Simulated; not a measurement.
Two members of one family (Series SiEt2X2), computed with an electronic-structure code in the gas phase. The two geometries come from different levels. Binding counts from free atoms in the multiplicity of their measured ground term, without zero-point energy. A dash marks a value that wasn't run or was left out as unsound. The structures are stationary points that may keep the symmetry of their start.

First: SiEt2F2 (singlet, charge 0, PBE0-D4/def2-SVP geometry).

```xyz
17

Si   -0.145    0.060   -0.327
C     1.630   -0.443   -0.126
C     2.351   -0.729   -1.442
H     1.653   -1.329    0.533
H     2.142    0.358    0.436
H     3.398   -1.024   -1.276
H     1.858   -1.541   -1.998
H     2.354    0.158   -2.094
C    -1.110    0.330    1.236
C    -2.562    0.748    1.009
H    -0.573    1.086    1.835
H    -1.059   -0.605    1.823
H    -3.095    0.894    1.960
H    -2.619    1.692    0.444
H    -3.109   -0.012    0.432
F    -0.907   -1.063   -1.224
F    -0.206    1.420   -1.220
```

| level | HOMO (eV) | LUMO (eV) | gap (eV) | vertical IE (eV) | binding per atom (eV) |
| --- | --- | --- | --- | --- | --- |
| PBE-D4/def2-SVP | -6.87 | 0.48 | 7.35 | – | 4.25 |
| PBE-D4/def2-TZVP | -6.96 | -0.02 | 6.94 | 9.74 | 4.24 |
| r2SCAN-D4/def2-TZVP | -7.24 | 0.63 | 7.88 | – | 4.19 |
| PBE0-D4/def2-SVP | -8.30 | 1.34 | 9.64 | – | 4.20 |
| PBE0-D4/def2-TZVP | -8.31 | 0.80 | 9.11 | 10.21 | 4.19 |

Second: SiEt2(OEt)2 (singlet, charge 0, PBE-D4/def2-SVP geometry).

```csv
atom,x (Å),y (Å),z (Å)
Si1,0.240,0.025,-0.227
C2,0.671,0.687,-1.938
C3,-0.225,0.185,-3.082
H4,1.742,0.461,-2.144
H5,0.609,1.796,-1.859
H6,0.030,0.671,-4.047
H7,-0.132,-0.910,-3.230
H8,-1.291,0.394,-2.866
C9,0.859,-1.726,0.136
C10,0.297,-2.818,-0.788
H11,0.603,-1.943,1.197
H12,1.972,-1.721,0.102
H13,0.622,-3.833,-0.479
H14,-0.812,-2.811,-0.796
H15,0.628,-2.677,-1.837
O16,-1.434,0.090,-0.136
C17,-2.183,-0.229,1.032
C18,-3.645,0.115,0.799
H19,-2.081,-1.315,1.274
H20,-1.786,0.334,1.908
H21,-4.256,-0.131,1.693
H22,-3.758,1.196,0.582
H23,-4.045,-0.452,-0.066
O24,0.803,1.060,0.983
C25,2.163,1.316,1.293
C26,2.243,2.343,2.410
H27,2.683,0.377,1.603
H28,2.708,1.695,0.392
H29,3.298,2.562,2.672
H30,1.752,3.288,2.103
H31,1.725,1.969,3.317
```

Problem. Estimate the same table for the second.

Solution. 
| level | HOMO (eV) | LUMO (eV) | gap (eV) | vertical IE (eV) | binding per atom (eV) |
| --- | --- | --- | --- | --- | --- |
| PBE-D4/def2-SVP | -5.78 | 0.55 | 6.33 | – | 4.23 |
| PBE-D4/def2-TZVP | -5.92 | 0.06 | 5.98 | 8.34 | 4.20 |
| r2SCAN-D4/def2-TZVP | -6.21 | 0.66 | 6.86 | – | 4.14 |
| PBE0-D4/def2-SVP | -7.23 | 1.41 | 8.63 | – | 4.18 |
| PBE0-D4/def2-TZVP | -7.30 | 0.86 | 8.15 | 8.91 | 4.14 |

Timing: 24 timed runs behind this (inputs of 17 to 31 atoms) took 1.9 to 67 s of wall time each (median 11 s), on 2 to 4 threads of AMD EPYC 7R13 or Intel Xeon at 2.5 GHz, plus one NVIDIA H100 GPU for 13 of the runs. For example: PBE-D4/def2-SVP single point (2 runs, 17 to 31 atoms), 1.9 to 3.5 s each on 2 to 4 threads, plus one NVIDIA H100 GPU for one of the runs; PBE-D4/def2-TZVP single point (7 runs, 17 to 31 atoms), 2.4 to 14 s each on 2 to 4 threads, plus one NVIDIA H100 GPU for 4 of the runs; r2SCAN-D4/def2-TZVP single point (4 runs, 17 to 31 atoms), 4 to 25 s each on 2 to 4 threads, plus one NVIDIA H100 GPU for 2 of the runs; PBE0-D4/def2-SVP relaxation (17 atoms), 41 s on 4 threads. This isn't a like-for-like benchmark. The hosts and some GPUs were shared, and the program was a development build.
